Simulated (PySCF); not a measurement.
Order these species by their calculated properties.

Each SMILES stands for a single optimised conformer of the isolated species, non-relativistic unless stated. Electronic properties by PySCF.

The conformers computed, where there is a choice (atom-mapped SMILES and torsion angles):
- `[CH3:1][O:2][c:3]1[s:4][cH:5][cH:6][c:7]1[S:8][SiH3:9]`: C1–O2–C3–S4 -13°, C6–C7–S8–Si9 159°
- `[CH3:1][C@:2]([SiH3:3])([C:4](=[S:5])[CH2:6][F:7])[CH:8]([F:9])[F:10]`: C1–C2–C4–S5 23°, C2–C4–C6–F7 -36°, C1–C2–C8–F9 -57°
- `[CH3:1][S:2][c:3]1[cH:4][cH:5][c:6]([S:7][SiH3:8])[o:9]1`: C1–S2–C3–C4 180°, C5–C6–S7–Si8 180°
- `[CH3:1][S:2]/[C:3](=[CH:4]/[F:5])[C@H:6]([CH3:7])[CH:8]([F:9])[F:10]`: C1–S2–C3–C4 134°, S2–C3–C6–C7 -112°, C3–C6–C8–F9 -56°
- `[PH-:1][c:2]1[cH:3][cH:4][cH:5][n:6][cH:7]1`: H–P1–C2–C3 180°
- `[CH2:1]=[C:2]([CH3:3])/[C:4]([F:5])=[CH:6]\[C:7](=[O:8])[O-:9]`: C1–C2–C4–F5 0°, C4–C6–C7–O8 91°

The conformers of `FC(F)C1=C[C@@H]2C=C[C@@]1(Cl)C2`, `O=C/C=C\[SiH]1SCCS1`, `C[C@@H]1[SiH2]SC[C@]1(F)C(F)F` and `CC#C[C@@H]1CS[Si@@H](O)S1` aren't listed.

Question: Rank by HOMO energy, highest first (PBE0/pcSseg-1 at GFN2-xTB geometries).
A. `C[C@@H]1[SiH2]SC[C@]1(F)C(F)F`
B. `C[C@]([SiH3])(C(=S)CF)C(F)F`
C. `FC(F)C1=C[C@@H]2C=C[C@@]1(Cl)C2`
D. `CSc1ccc(S[SiH3])o1`
E. `O=C/C=C\[SiH]1SCCS1`
F. `COC1=C(S[SiH3])C=CS1`

Answer: D (-5.45 eV), F (-5.85 eV), E (-6.45 eV), B (-6.82 eV), A (-6.96 eV), C (-7.20 eV).

By how much do the two ends of that ranking differ?

By 1.75 eV, between `CSc1ccc(S[SiH3])o1` and `FC(F)C1=C[C@@H]2C=C[C@@]1(Cl)C2`.

Question: Rank by HOMO–LUMO gap, highest first (PBE0/pcSseg-1 at GFN2-xTB geometries).
A. `C(/[SiH]1SCCS1)=C/C=O`
B. `CS/C(=C/F)[C@H](C)C(F)F`
C. `FC(F)C1=C[C@@H]2C=C[C@@]1(Cl)C2`
D. `C[C@]([SiH3])(C(=S)CF)C(F)F`
E. `CC#C[C@@H]1CS[Si@@H](O)S1`
F. `CSc1ccc(S[SiH3])o1`
G. `C[C@@H]1[SiH2]SC[C@]1(F)C(F)F`

Answer: G (6.86 eV), E (6.47 eV), B (6.30 eV), C (6.02 eV), F (5.44 eV), D (4.23 eV), A (3.53 eV).

By how much do the two ends of that ranking differ?

By 3.33 eV, between `C[C@@H]1[SiH2]SC[C@]1(F)C(F)F` and `O=C/C=C\[SiH]1SCCS1`.

Question: Rank by dipole moment, lowest first (PBE0/pcSseg-1 at GFN2-xTB geometries).
A. `c1(S[SiH3])oc(cc1)SC`
B. `C[C@]([SiH3])(C(=S)CF)C(F)F`
C. `FC([C@H](/C(=C\F)SC)C)F`
D. `COc1sccc1S[SiH3]`

Answer: C (1.00 D), B (1.17 D), A (1.99 D), D (3.08 D).

Question: Rank by smallest rotational constant, highest first (GFN2-xTB).
A. `[CH][SiH3]` [triplet]
B. `[PH-]c1cccnc1`
C. `C=C(C)/C(F)=C\C(=O)[O-]`
D. `c1cc(oc1S[SiH3])SC`
E. `C(/SC)([C@H](C)C(F)F)=C\F`
F. `C[C@]([SiH3])(C(=S)CF)C(F)F`
G. `c1c(S[SiH3])c(sc1)OC`

Answer: A (13.051 GHz), B (1.268 GHz), C (0.932 GHz), F (0.756 GHz), E (0.695 GHz), G (0.569 GHz), D (0.502 GHz).

By how much do the two ends of that ranking differ?

By 12.549 GHz, between `[CH][SiH3]` [triplet state] and `CSc1ccc(S[SiH3])o1`.

Cost: 11 timed runs behind this (inputs of 6 to 19 atoms) needed 10 s to 2.1 min of wall time each (median 63 s), on one thread of various Arm Neoverse and Intel Xeon processors (where recorded). Some hosts were shared, so the times are rough.
